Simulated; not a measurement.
Series ZrCl3X: LDA (SPW92)/def2-TZVP single points on relaxed structures, gas phase. Core potentials for Zr, no spin–orbit coupling. Binding counts from free atoms in the multiplicity of their measured ground term, without zero-point energy. Names give formal oxidation states. The structures are stationary points that may keep the symmetry of their start.

Question: Estimate the order by LUMO (eV), lowest first.
A. ZrBrCl3 (singlet)
B. ZrMeCl3 (CH3Cl3Zr) (singlet)
C. Zr(NH2)Cl3 (ZrNCl3H2) (singlet)
D. ZrFCl3 (ZrCl3F) (singlet)
E. ZrHCl3 (singlet)
F. Zr(OH)Cl3 (ZrCl3OH) (singlet)

Answer: E (-3.83), A (-3.72), D (-3.51), B (-3.40), C (-3.33), F (-3.08).

In full:

| species | atoms | state | geometry | HOMO (eV) | LUMO (eV) | gap (eV) | binding per atom (eV) | point group (within 0.1 Å) |
| --- | --- | --- | --- | --- | --- | --- | --- | --- |
| ZrFCl3 (ZrCl3F) | 5 | singlet | PBE0-D4/def2-SVP | -8.49 | -3.51 | 4.97 | 5.07 | C3v |
| ZrBrCl3 | 5 | singlet | PBE0-D4/def2-SVP | -8.13 | -3.72 | 4.41 | 4.56 | C3v |
| ZrHCl3 | 5 | singlet | r2SCAN-D4/def2-SVP | -7.84 | -3.83 | 4.02 | 4.22 | C3v |
| Zr(OH)Cl3 (ZrCl3OH) | 6 | singlet | PBE-D4/def2-SVP | -8.08 | -3.08 | 5.00 | 4.91 | C3v |
| Zr(NH2)Cl3 (ZrNCl3H2) | 7 | singlet | PBE-D4/def2-SVP | -7.20 | -3.33 | 3.87 | 4.55 | – |
| ZrMeCl3 (CH3Cl3Zr) | 8 | singlet | PBE-D4/def2-SVP | -7.39 | -3.40 | 3.99 | 4.52 | – |

The gap (eV) runs from 3.87 (Zr(NH2)Cl3) to 5.00 (Zr(OH)Cl3).

Time and hardware: 18 of the runs behind this (inputs of 5 to 8 atoms) took 0.8 to 17 s of wall time each (median 3.6 s), on 2 to 4 threads of Arm Neoverse V1 or Arm Neoverse V2. The hosts were shared with other jobs. The program was a development build.
